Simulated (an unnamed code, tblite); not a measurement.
Cost and result up the ladder for (MeAlAsH)4 cubane (C4H16Al4As4) (28 atoms). Total charge 0; singlet. Geometry: PBE-D4/def2-SVP.

Cartesian coordinates in Å:
```
Al -1.374 -1.745 0.225
C -2.582 -3.281 0.425
As 0.908 -1.474 1.285
Al 1.920 -0.684 -0.896
C 3.619 -1.273 -1.687
As -0.380 -0.876 -1.934
Al -0.945 1.515 -1.328
C -1.767 2.862 -2.497
As -1.863 0.653 0.867
Al 0.387 0.897 2.000
C 0.737 1.699 3.758
As 1.322 1.678 -0.217
H -2.105 -4.213 0.060
H -2.858 -3.433 1.489
H -3.518 -3.128 -0.152
H 1.547 -2.511 2.195
H 3.610 -2.364 -1.890
H 3.812 -0.748 -2.646
H 4.468 -1.059 -1.004
H -0.646 -1.495 -3.297
H -2.768 2.533 -2.847
H -1.893 3.826 -1.961
H -1.137 3.049 -3.391
H -3.177 1.117 1.474
H 1.821 1.675 3.995
H 0.406 2.758 3.783
H 0.199 1.154 4.562
H 2.258 2.866 -0.373
```

The unnamed code on 4 threads of AMD EPYC 9B45 on a shared host; xTB runs through tblite on one thread. Times are rough, summed over both states, and most runs start from the orbitals of an earlier one. No level here is sound enough to serve as a yardstick. The other state is a triplet.

The xTB rows come from tblite. HOMO above LUMO, or a gap near zero within one spin, warns that the state may not be the lowest or that an electron is smeared out.

xTB has no spin-polarisation term.

```
                        level  functions  wall time  vertical triplet (eV)                                  remarks
                     GFN2-xTB        104          –                   2.22                                        –
                     GFN1-xTB        120          –                   3.06                                        –
PBE-D4/def2-SVP (with forces)        336       28 s                   2.98  gap within one spin near zero (triplet)
           r2SCAN-D4/def2-SVP        336       54 s                   3.21  gap within one spin near zero (triplet)
```

Wall times with 28 atoms in the input: PBE-D4/def2-SVP single point in the unnamed code (2 runs), 4.7 to 23 s each on 4 threads; r2SCAN-D4/def2-SVP single point in the unnamed code (2 runs), 8 to 46 s each on 4 threads. They ran on AMD EPYC 9B45. The machines were shared, and the unnamed code was a development build.
